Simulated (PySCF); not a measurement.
Compounds:

A. SMILES C#C[Si@]1(C)C[C@H](C#CC)C1
B. SMILES C[C@H](O)C#N
C. `C[Si@@]1(N)[SiH2][SiH2][Si@H]1N`

Spectrum 1. ¹H NMR (500 MHz, computed): δ 5.87 (m, 1H), 3.77 (m, 1H), 3.76 (m, 1H), 3.75 (m, 1H), 3.67 (m, 1H), 0.47 (s, 3H), -0.11 (br s, 2H), -0.36 (br s, 2H). ¹³C{¹H} NMR (computed): δ -0.3 (CH3).

Spectrum 2. ¹H NMR (500 MHz, computed): δ 4.40 (q, J = 7.3 Hz, 1H), 1.55 (d, J = 7.3 Hz, 3H), 0.71 (br s, 1H). ¹³C{¹H} NMR (computed): δ 124.8 (C), 59.2 (CH), 27.0 (CH3).

Spectrum 3. ¹H NMR (500 MHz, computed): δ 2.96 (m, 1H), 2.12 (s, 1H), 2.01 (s, 3H), 1.89 (m, 2H), 1.86 (m, 2H), 0.40 (s, 3H). ¹³C{¹H} NMR (computed): δ 104.4 (CH), 93.2 (C), 92.0 (C), 84.1 (C), 28.7 (CH2), 21.7 (CH), 5.0 (CH3), 0.6 (CH3).

[PySCF 2.14.0 with density-fitted response routines: J: B3LYP/pcJ-1 (spin–dipole term left out of most H,H and C,H couplings); NMR shieldings at PBE0/pcSseg-1/GIAO; GFN2-xTB geometry; no solvent model; equivalent nuclei averaged; non-relativistic; a single conformation]

Chemical shifts δ = σref − σ; ¹H (σ = 31.72 ppm) and ¹³C (σ = 186.93 ppm) against TMS, all at this level. Multiplet labels drop J under 1 Hz and among equivalent protons, and merge close values. Unscaled 3J(H,H) run several per cent high. Where no couplings were computed, multiplicities follow the n + 1 count of equivalent neighbours, and m marks all less simple cases (inequivalent or close neighbours, rings, F or P nearby). Shifts are as computed. Against solution values, carbons near 30 ppm lie about +3 ppm off and those near 130 ppm about +5 ppm. Of 1211 compounds with measured shifts, 218 miss one by over three times the rms of a fit or turn the order of signals round; such compounds aren't used in these exercises. OH and NH positions are gas-phase values without hydrogen bonding to other molecules.

Which spectrum belongs to which compound?

## Answers

1–C, 2–B, 3–A.

- Spectrum 1 (C): a single ¹³C signal, at -0.3 ppm (methyl carbon bonded to Si); δH 0.47 is the hydrogen on a methyl carbon bonded to Si; δH -0.11 is the hydrogen on a nitrogen bonded to Si.
- Spectrum 2 (B): 3 ¹³C signals; δC 124.8 is a nitrile carbon; δC 59.2 is an sp3 CH bonded to O, α to a nitrile.
- Spectrum 3 (A): 8 ¹³C signals; δC 104.4 is a terminal alkyne carbon; δC 93.2 is an alkyne carbon.

Wall-clock times: B3LYP/pcJ-1 indirect spin-spin coupling (10 atoms), 12 s; PBE0/pcSseg-1 NMR shielding (3 runs, 10 to 22 atoms), 5.9 s to 2.8 min each. They ran on one thread of Intel Xeon at 2.5 GHz or Intel Xeon at 2.7 GHz (where recorded). Each time covers all that its run computed. Some hosts were shared, so the times are rough.
